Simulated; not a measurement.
Consider the redistribution: `F[CH](F)[AlH2]` + `C[SiH2][AlH][OH]` → `[OH][AlH][AlH2]` + `C[SiH2]C(F)F`.

Calculated with an electronic-structure code (gas phase, PBE0-D4/def2-TZVP geometries, no zero-point term in ΔE). CBS: MP2 limit from def2 TZ/QZ plus the TZ coupled-cluster correction, frozen cores. DFT in def2-TZVPP. B3LYP here is the variant with VWN-RPA as its local correlation; programs differ in this. Each species was taken in one conformer, which may not be the lowest. Close contacts that the SMILES don't draw, and that count in the energies: Al···F 1.96 Å in `F[CH](F)[AlH2]`.

`F[CH](F)[AlH2]`:

Z-matrix (Å, degrees):
```
C
F 1 1.553
Al 1 1.969 2 66.5
F 1 1.330 2 105.4 3 120.3
H 1 1.092 2 101.7 3 -126.2
H 3 1.577 1 117.2 2 92.2
H 3 1.579 1 116.6 2 -92.0
```

`C[SiH2][AlH][OH]`:

Cartesian coordinates in Å:
```
C 0.189 -1.631 -0.783
Si 0.444 -0.625 0.786
Al -0.256 1.713 0.574
O -0.964 2.124 -0.918
H 0.764 -1.208 -1.609
H -0.863 -1.627 -1.075
H 0.503 -2.667 -0.638
H -0.305 -1.258 1.915
H 1.884 -0.676 1.187
H -0.114 2.850 1.680
H -1.281 3.004 -1.120
```

`[OH][AlH][AlH2]`:

Cartesian coordinates in Å:
```
O -1.578 1.027 -0.718
Al 0.086 0.666 -0.629
Al 0.659 -1.227 1.038
H -1.934 1.704 -1.293
H 1.070 1.515 -1.560
H 0.704 -2.757 0.593
H 0.994 -0.930 2.569
```

`C[SiH2]C(F)F`:

Cartesian coordinates in Å:
```
C -0.616 1.340 -0.631
Si 0.572 -0.092 -0.511
C 0.059 -1.209 0.964
F 0.042 -0.474 2.121
F 0.959 -2.221 1.141
H -0.336 2.007 -1.450
H -0.611 1.917 0.296
H -1.635 0.993 -0.814
H 0.532 -0.943 -1.730
H 1.964 0.354 -0.254
H -0.931 -1.672 0.867
```

Problem. Is it downhill or uphill in electronic energy at CCSD(T)/CBS, and by how much? (Estimate.)

Solution. The calculation gave: Downhill: ΔE = -0.04 eV.

Problem. What do these levels give: PBE0-D4, B3LYP-D4, ωB97X-V, PBE, r2SCAN, PBE0, HF/def2-TZVPP, MP2/def2-TZVPP, SCS-MP2/def2-TZVPP, CCSD(T)/def2-TZVPP, HF/CBS(def2), MP2/CBS(def2)? (An estimate is asked.)

Solution. Computed: PBE0-D4 -0.09, B3LYP-D4 -0.03, ωB97X-V -0.06, PBE -0.01, r2SCAN 0.05, PBE0 -0.10, HF/def2-TZVPP -0.27, MP2/def2-TZVPP -0.03, SCS-MP2/def2-TZVPP -0.06, CCSD(T)/def2-TZVPP -0.06, HF/CBS(def2) -0.25, MP2/CBS(def2) -0.01 eV.

Largest T1 diagnostic among the species: 0.014.

In def2-TZVPP, CCSD(T) changes the Hartree–Fock value by +0.21 eV (the triples alone add +0.05 eV) and MP2 changes it by +0.24 eV. From PBE to PBE0 (25 % exact exchange), in def2-TZVPP and without D4, ΔE moves by −0.09 eV.

Wall-clock times of runs on species here (7 to 11 atoms): PBE0-D4/def2-TZVPP single point (4 runs), 1.9 to 3.2 s each on 2 to 4 threads; B3LYP-D4/def2-TZVPP single point (4 runs), 2.7 to 4.9 s each on 2 to 4 threads; wB97X-V/def2-TZVPP single point (4 runs), 5.5 to 8.5 s each on 2 to 4 threads; PBE0-D4/def2-TZVP relaxation (4 runs), 20 to 29 s each on 2 to 4 threads; PBE0-D4/def2-TZVP vibrational analysis (3 runs), 55 s to 2.4 min each on 2 threads; CCSD(T)/def2-TZVPP single point (4 runs), 18 s to 3.8 min each on 2 to 4 threads. They ran on various AMD EPYC, Arm Neoverse and Intel Xeon processors. The hosts were shared with other jobs. The program was a development build.
